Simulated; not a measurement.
The structure below was handed to an optimiser as a first guess. C2H9ClSi2 (intended: SMILES C[C@@H]([SiH3])[SiH2]Cl), positions of C1 and Si3 exchanged.

```xyz
14

C     -1.3788    -1.0386     0.3194
C      0.1047     0.0956     0.4755
Si    -0.2744     1.5284     0.1078
Si     1.4755    -0.5391    -0.6356
Cl     3.2052     0.6092    -0.3608
H      0.6022     2.1994     0.2300
H     -0.6282     1.5869    -0.9444
H     -1.0808     1.8936     0.7790
H      0.4602     0.0674     1.5269
H     -0.9945    -2.4059     0.7004
H     -2.4500    -0.5675     1.2095
H     -1.8592    -1.0324    -1.0705
H      1.0482    -0.4574    -2.0403
H      1.7699    -1.9395    -0.2969
```
Charge 0, spin multiplicity 1.

Question: Does this structure survive relaxation with PBE0/def2-TZVP, restricted, and what comes out?

Answer: After 18 energy evaluations the energy has fallen by 323.4 kcal/mol and it is the intended molecule with like atoms exchanged, as the stereoisomer C[C@H]([SiH3])[SiH2]Cl. Against the start: Newly counted as bonds: C1–C2 (1.87 → 1.54 Å), C1–H10 (1.47 → 1.09 Å), C1–H11 (1.47 → 1.09 Å), C1–H12 (1.47 → 1.09 Å). The end point (C1): minimum.

Final geometry:
Distances (Å): C1–C2 1.539, C1–H10 1.094, C1–H11 1.093, C1–H12 1.094, C2–Si3 1.882, C2–Si4 1.865, C2–H9 1.098, Si3–H6 1.485, Si3–H7 1.489, Si3–H8 1.489, Si4–Cl5 2.061, Si4–H13 1.484, Si4–H14 1.485; angles (°): C2–C1–H10 111.9, C2–C1–H11 111.3, C2–C1–H12 111.5, H10–C1–H11 107.4, H10–C1–H12 107.4, H11–C1–H12 107.1, C1–C2–Si3 111.2, C1–C2–Si4 109.1, C1–C2–H9 109.8, Si3–C2–Si4 113.7, Si3–C2–H9 106.5, Si4–C2–H9 106.4, C2–Si3–H6 111.7, C2–Si3–H7 109.7, C2–Si3–H8 108.9, H6–Si3–H7 109.2, H6–Si3–H8 109.0, H7–Si3–H8 108.2, C2–Si4–Cl5 111.3, C2–Si4–H13 110.7, C2–Si4–H14 110.5, Cl5–Si4–H13 107.6, Cl5–Si4–H14 107.2, H13–Si4–H14 109.4.

Another start of this set ends 0.50 kcal/mol lower at this level (same bonds; that end against this one: another conformation, C–C–Si–Cl torsions 58° against 177°; C1). Bonds are judged by distance (1.2 times the sum of covalent radii, 1.32 for bridging hydrogen, 1.5 where pieces are held stiffly; atoms across a flat four-ring of two O, N, S or halogen bridges, and doubly bridged s-block atoms, are not joined).
